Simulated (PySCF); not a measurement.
Species: C3H12FNSi2.
Cartesian coordinates in Å at the GFN2-xTB level; atoms count from 1:
```
atom  x, y, z in Å
C1    -2.1966    0.5156    1.3945
N2    -1.9238    0.9529    0.0405
Si3   -1.2595   -0.0414   -1.1906
C4     0.3934   -0.7479   -0.5080
F5     0.1053   -1.7266    0.4508
C6     1.3075    0.2955    0.1134
Si7    2.8744   -0.4587    0.8918
H8    -3.2050    0.1034    1.5032
H9    -1.4843   -0.2555    1.6743
H10   -2.0921    1.3568    2.0839
H11   -2.5698    1.6725   -0.2485
H12   -0.9745    0.8744   -2.2946
H13   -2.0597   -1.1952   -1.6267
H14    0.9327   -1.2910   -1.2935
H15    1.5706    1.0080   -0.6689
H16    0.7476    0.8500    0.8676
H17    3.6241   -1.1644   -0.1521
H18    2.5154   -1.3795    1.9670
H19    3.6844    0.6404    1.4242
```

Computed at PBE0/pcSseg-1 (PySCF, non-relativistic), with Q(14N) = 0.02044 b: N2, 14N (I = 1): χzz = -5.033 MHz, η = 0.356.

Question: Where would the pure quadrupole (NQR) lines of 14N at N2 fall for the rigid, isolated species?

Answer: From ν± = (3/4)|χ|(1 ± η/3) and ν0 = |χ|η/2: ν+ 4.223 MHz, ν− 3.327 MHz, ν0 0.895 MHz (silicon-bound nitrogen).

In a crystal, neighbours and librations shift these lines. GFN2-xTB bond lengths can be off by several hundredths of an ångström, more for odd bonds, and the gradients follow them. The small basis limits the accuracy of the gradients.

One conformer stands for the species.

Time and hardware: the PBE0/pcSseg-1 NMR shielding run behind this (19 atoms in its input) took 38 s of wall time on one thread of Arm Neoverse V1, with a peak memory of 0.86 GiB. The host was shared with other jobs, which can slow a run.
